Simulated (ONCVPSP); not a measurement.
ruthenium: excitation energies, all-electron against ONCV

* Element: Ru (Z = 44)
* Generator: ONCVPSP 4.0.1
* Type: optimised norm-conserving Vanderbilt (ONCV)
* Functional: LDA (Perdew-Wang 92)
* Relativity: scalar-relativistic
* Frozen core: [Kr]
* Valence charge: 8
* Reference configuration: 4d7 5s1
* Partial waves: 5s: rc 2.15 bohr, ncon 4, nbas 8, qcut 2.8 1/bohr, 2 projectors, debl 3.4 Ha; p scattering state at 0.09 Ha: rc 2.40 bohr, ncon 4, nbas 7, qcut 4 1/bohr, 2 projectors, debl 3.3 Ha; 4d: rc 2.20 bohr, ncon 4, nbas 9, qcut 6.7 1/bohr, 2 projectors, debl 1.05 Ha
* Local potential: polynomial inside 1.85 bohr (lpopt 5, dvloc0 0 Ha)
* Core correction: none

Energies are relative to the spin-unpolarised reference configuration 4d7 5s1; without spin polarisation the order of configurations can differ from experiment. Not all tests gave a result: 1 of 4 tests not solved or not reliable.

| valence configuration | charge | ΔE all-electron (eV) | error AE − PS (meV) |
| --- | --- | --- | --- |
| 4d7 5s0 | +1 | 7.606 | -0.1 |
| 4d6 5s0 | +2 | 26.043 | +26 |
| 4d6 5s1 5p1 | 0 | 5.663 | -29 |

Note: ghosts flagged at negative energy: p at -11.9 eV; GHOST(+) flagged for s at 45.2 eV. A true bound ghost makes a file unfit for plane-wave use.

Run time: the ONCVPSP run behind this took 4 s of wall time on one thread (processor not recorded).
